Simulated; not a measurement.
C3HCl, SMILES `C#C[C]Cl` (charge 0, multiplicity 3).

Cartesian coordinates (Å):
SMILES: C#C[C]Cl
```xyz
5

C     -1.3149    -0.2409    -0.7326
C     -0.0850    -0.1112    -0.6240
C      1.2142    -0.1229    -0.4786
Cl     2.5556     0.8160    -0.5265
H     -2.3700    -0.3409    -0.8273
```
Charge 0, spin multiplicity 3.

Task: Give the CASSCF energy and the corrected energy for frozen-core SC-NEVPT2@CASSCF(2e,2o)/cc-pVTZ // PBE0-D3(BJ)/def2-TZVP run with an electronic-structure code.

Result: 
- CASSCF energy = -573.5612 Ha (equal to the ROHF energy, since a triplet in a (2e,2o) space has one electron in each active orbital)
- corrected energy = -574.1758 Ha
